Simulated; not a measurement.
The gradient vanishes at this geometry of CH2AlO (charge +1).

```xyz
5

Al     1.0754    -0.0169    -0.1206
O      2.7127    -0.0448    -0.3097
C     -0.8664     0.0142     0.0986
H     -1.4376    -0.8385     0.4933
H     -1.4840     0.8860    -0.1616
```
Charge +1, spin multiplicity 1.

### Question
A frequency calculation with PBE/def2-TZVP, restricted as run follows. What does it show?

### Answer
Minimum. Harmonic wavenumbers (cm⁻¹): 85, 120, 586, 649, 839, 974, 1333, 3020, 3122. Another start of this set ends 67.4 kcal/mol lower at this level (bonds 1 Al–C, 2 Al–H, 1 C–O; C2v).
